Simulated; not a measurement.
`[NH2][SbH][SiH3]`. Charge 0, multiplicity 1. Sb takes the def2 core potential.

Cartesian coordinates in Å:
```
N 0.312 -1.995 -0.224
Sb -1.208 -0.677 -0.591
Si 0.037 1.506 0.026
H 0.800 -2.227 -1.081
H 0.996 -1.654 0.440
H -1.826 -0.775 1.002
H 0.881 1.943 -1.120
H 0.929 1.280 1.198
H -0.921 2.598 0.351
```

(1) What are the harmonic wavenumbers in cm⁻¹ at PBE0-D4/def2-TZVP (finite differences of forces, unscaled)? (Estimate.)

(2) Is this a minimum?

(3) Give the ideal-gas thermochemistry at 298.15 K and 1 bar (rigid rotor, harmonic oscillator; point group C1, symmetry number 1).

Results:

(1) The program gave: 98, 118, 189, 301, 390, 473, 534, 607, 648, 691, 858, 914, 932, 943, 1570, 1948, 2199, 2215, 2220, 3534, 3634.

(2) Yes, all 21 modes are real.

(3) Zero-point energy 149.6 kJ/mol; H(298) − E = 169.6 kJ/mol; entropy 343.5 J/(mol·K), of which translation 172.9, rotation 110.9, vibration 59.7; G(298) − E = 67.2 kJ/mol. Modes under 100 cm⁻¹ are hindered rotations or soft bends, so the harmonic entropy is rough.

Wall-clock times of runs on this molecule (9 atoms): PBE0-D4/def2-TZVP relaxation, 63 s; PBE0-D4/def2-TZVP vibrational analysis, 4.4 min. They ran on 2 threads of Intel Xeon Platinum 8259CL. The hosts were shared, and the program was a development build.
